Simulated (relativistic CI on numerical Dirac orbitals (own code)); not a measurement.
Method of calculation: Dirac-Coulomb-Breit CI, orbitals from a KLI potential per configuration, a model potential for QED, unscaled Slater integrals (own radial code, finite nucleus).

CI space (outside the closed core [Ar] 3d10): 4s2 4p2, 4s2 4p 4d, 4s 4p3, 4s2 4d2, 4s2 4p 4f, 4p4, 4s 4p2 4d, 4s2 4f2, 4s 4p2 4f, 4s2 4d 4f, 4p2 4d2, 4s 4p 4d2, 4p2 4f2, 4p3 4d, 4s 4p 4d 4f, 4p3 4f, 4s2 4d 5s, 4s2 4p 5s, 4s 4p 4f2, 4s2 4f 5s, 4s2 4p 5p, 4p2 4d 4f, 4s 4p 4d 5s, 4p3 5s, 4s2 4p 5d, 4s 4p2 5s, 4s 4p 4f 5s, 4s2 4p 5f, 4s2 4p 5g, 4s2 5s2, 4s 4p2 5p, 4p2 4d 5s, 4s2 4p 6s, 4p2 4f 5s, 4s 4p2 5d, 4s2 4p 6p. Levels of other configurations are missing.

At this charge energies of transitions that change n are usually good to better than 1 %, and those within a shell (Δn = 0) to a few per cent.

Outline of the computed level scheme of Mc LXXXIV. Lowest level of each configuration: 4s2 4p2 3P_0 at 0.00 eV; 4s 4p3 3P°_2 at 1332.75 eV; 4s2 4p 4d 3F°_2 at 1421.34 eV; 4s 4p2 4d 3D_1 at 1642.07 eV; 4s2 4p 4f 3G_3 at 1954.53 eV; 4s 4p2 4f 3F°_2 at 2176.25 eV; 4p4 3P_2 at 2698.09 eV.

Some strong electric-dipole decays among the lowest 45 levels: 4s2 4p 4d 3D°_1 → 4s2 4p2 3P_0 (8.4e+13 s⁻¹); 4s2 4p 4d 3P°_0 → 4s2 4p2 3P_1 (5.9e+13 s⁻¹); 4s2 4p 4d 3P°_1 → 4s2 4p2 3P_1 (5.5e+13 s⁻¹); 4s2 4p 4d 3F°_3 → 4s2 4p2 1D_2 (4.8e+13 s⁻¹); 4s 4p3 1D°_2 → 4s2 4p2 1D_2 (4.6e+13 s⁻¹); 4s2 4p 4d 3D°_2 → 4s2 4p2 1D_2 (4.5e+13 s⁻¹); 4s 4p3 3S°_1 → 4s2 4p2 1D_2 (4.1e+13 s⁻¹); 4p4 1S_0 → 4s 4p3 1P°_1 (3.5e+13 s⁻¹).

LS names give the leading component of a level, which can be under half, so a name can repeat, a term be missing and a line seem to break the LS rules.

Run time: the calculation behind this took 2.4 s of wall time on one thread (processor not recorded).
